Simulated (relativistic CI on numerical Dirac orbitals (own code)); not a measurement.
Radial Dirac CI calculation of Cn35+: levels, rates and radial parameters.

Command:

```sh
python run_levels.py task.json out
```

Input:

```
atom Cn  Z=112  charge=35  electrons=77
nucleus A=285  rms_radius_fm=6.0716
hamiltonian dirac-coulomb  breit=on  qed=on  c_scale=1
orbitals kli  potential=per-configuration
slater_scale 1
correlation none
mixing on
configurations
  [Xe] 4f14 5d9
  [Xe] 4f14 5d8 5f
  [Kr] 4d10 4f14 5s2 5p5 5d10
  [Xe] 4f14 5d7 5f2
  [Xe] 4f14 5d8 6s
  [Xe] 4f14 5d8 5g
  [Kr] 4d10 4f14 5s2 5p5 5d9 5f
  [Kr] 4d10 4f14 5s 5p6 5d10
  [Xe] 4f14 5d7 5f 6s
  [Xe] 4f14 5d8 6p
  [Xe] 4f14 5d7 6s2
  [Kr] 4d10 4f14 5s2 5p5 5d9 5g
  [Kr] 4d10 4f14 5s2 5p4 5d9 5f2
  [Kr] 4d10 4f14 5s 5p6 5d9 5f
  [Xe] 4f14 5d7 6s 6p
  [Xe] 4f14 5d8 6d
  [Kr] 4d10 4f14 5s2 5p5 5d9 6s
  [Kr] 4d10 4f14 5s2 5p4 5d10 5f
  [Kr] 4d10 4f14 5s2 5p5 5d8 6s2
  [Kr] 4d10 4f14 5s2 5p4 5d10 6s
  [Xe] 4f14 5d8 6f
  [Xe] 4f14 5d7 5g 6p
  [Xe] 4f14 5d8 7s
  [Xe] 4f14 5d8 7p
  [Kr] 4d10 4f14 5s2 5p4 5d10 6p
  [Kr] 4d10 4f14 5s 5p6 5d8 5f 6s
  [Kr] 4d10 4f14 5s2 5p5 5d9 6d
  [Kr] 4d10 4f14 5s 5p5 5d10 6s
  [Xe] 4f14 5d8 7f
  [Xe] 4f13 5d10
  [Kr] 4d10 4f14 5s2 5p5 5d9 7s
  [Kr] 4d10 4f14 5p6 5d10 6s
end
```

Hardware: one thread of Neoverse-V2, on a shared host. Rates were computed among at most 500 levels.

(1) How large is the problem, and how long does it take?

## Answers

(1) 5999 determinants at the lowest M give 5999 levels; 258 SCF iterations in all; about 7.7 s of CPU and 0.27 GiB at the peak.
